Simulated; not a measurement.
Hs+, configuration [Rn] 5f14 6d5 7s2 (the NIST ground configuration).

Calculated with a radial shooting solver on a logarithmic mesh with Libxc functionals: non-relativistic Kohn-Sham, PBE, spin-polarised, spherical densities, point nucleus; open shells are filled with parallel spins first (spin-orbit coupling, left out, can overturn this in heavy ions); relativity is left out, which matters for an element this heavy.

Energy parts (eV):
| part | energy |
|---|---|
| total | -1022027.94 |
| kinetic | 1021855.00 |
| electron-nucleus | -2422758.80 |
| Hartree | 394284.21 |
| exchange-correlation | -15408.35 |

Orbitals (lengths in bohr, moments of r in powers of bohr; <r^-3> diverges for s and p1/2; r(max) is where P^2 peaks):
orbital	occ.	eigenvalue (eV)	<r^-3>	r(max)	<r^4>
1s up	1	-140161.5	-	0.009292	1.716e-07
1s down	1	-140161.5	-	0.009292	1.716e-07
2s up	1	-25124.53	-	0.05006	0.00002616
2s down	1	-25124.34	-	0.05006	0.00002616
2p up	3	-24438.38	46410	0.03866	0.00001607
2p down	3	-24438.24	46410	0.03866	0.00001607
3s up	1	-6686.545	-	0.1340	0.0008005
3s down	1	-6686.475	-	0.1340	0.0008005
3p up	3	-6338.665	10870	0.1251	0.0006832
3p down	3	-6338.601	10870	0.1251	0.0006832
3d up	5	-5688.366	2013	0.09683	0.0004215
3d down	5	-5688.254	2013	0.09683	0.0004215
4s up	1	-1847.549	-	0.2862	0.01378
4s down	1	-1847.444	-	0.2862	0.01377
4p up	3	-1677.822	3035	0.2817	0.01370
4p down	3	-1677.707	3035	0.2817	0.01370
4d up	5	-1358.977	527.3	0.2676	0.01311
4d down	5	-1358.834	527.3	0.2676	0.01311
4f up	7	-910.3154	147.6	0.2203	0.01087
4f down	7	-910.1796	147.6	0.2203	0.01087
5s up	1	-439.4177	-	0.5646	0.2043
5s down	1	-439.1620	-	0.5646	0.2042
5p up	3	-366.7124	827.0	0.5745	0.2328
5p down	3	-366.4602	826.5	0.5746	0.2325
5d up	5	-235.3924	126.7	0.5964	0.3197
5d down	5	-235.1185	126.7	0.5965	0.3182
5f up	7	-70.9770	24.97	0.6489	0.7953
5f down	7	-70.4499	25.16	0.6487	0.7674
6s up	1	-75.0181	-	1.169	4.573
6s down	1	-72.5842	-	1.162	4.452
6p up	3	-52.6221	142.6	1.253	6.838
6p down	3	-49.8508	147.1	1.243	6.728
6d up	5	-18.8517	13.23	1.533	24.69
6d down	0	-15.8277	13.05	1.524	29.12
7s up	1	-12.0238	-	2.814	189.4
7s down	1	-10.7764	-	2.937	234.7

The highest occupied level is 7s down at -10.776 eV. The configuration is held as typed, so some empty levels lie below it. Virial ratio -V/T = 2.00017. The density falls to 0.001 e/bohr^3 at r = 4.67 bohr. The spin density at the nucleus is -0.945 e/bohr^3 (1s -0.037, 2s -0.155, 3s -0.214, 4s 0.003, 5s 0.532, 6s -5.195, 7s 4.122). Spin moment in Bohr magnetons: 5.

Run time: the run behind this took 0.37 s of wall time on one thread (processor not recorded).
